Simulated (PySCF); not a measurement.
Input for PySCF:
```python
from pyscf import gto, scf, dft

mol = gto.Mole()
mol.atom = '''
    C    -0.39303445    1.37528354    0.22505520
    C    -0.00000000    0.00000000    0.00000000
    C     1.35975962   -0.41783344    0.27018461
    C    -0.96672517   -0.95745010   -0.49523981
    H     0.25720952    2.04590390   -0.34783633
    H    -0.18246562    1.65665671    1.26295861
    H    -1.43391399    1.58209568   -0.00908249
    H     1.79740100   -0.86304328   -0.63037733
    H     1.35772586   -1.25229047    0.98041762
    H     2.00243572    0.37766646    0.63783836
    H    -1.39509781   -0.59898984   -1.43797876
    H    -0.56852173   -1.95976214   -0.62875587
    H    -1.83477295   -0.98823703    0.17281619
'''
mol.basis = '6-31g'
mol.charge = 1
mol.verbose = 4
mol.build()

mf = dft.RKS(mol)
mf.xc = 'wb97x'
mf.kernel()
```

Problem. Estimate the Mulliken (on the basis functions themselves) charges in atom order that PySCF with WB97X/6-31G returns for this input.

Solution. C1 -0.58, C2 0.30, C3 -0.58, C4 -0.58, H5 0.28, H6 0.28, H7 0.25, H8 0.28, H9 0.28, H10 0.25, H11 0.28, H12 0.25, H13 0.28

Problem. Give the HOMO-LUMO gap at the level WB97X/6-31G.

Solution. 12.53 eV

Problem. What HOMO energy does WB97X/6-31G give?

Solution. -18.84 eV

Problem. What number of basis functions does WB97X/6-31G give?

Solution. 54

Problem. Give the nuclear repulsion energy at the level WB97X/6-31G.

Solution. 128.0553 Eh

Problem. Roughly what does it cost on one core?

Solution. very roughly 16 core-seconds.
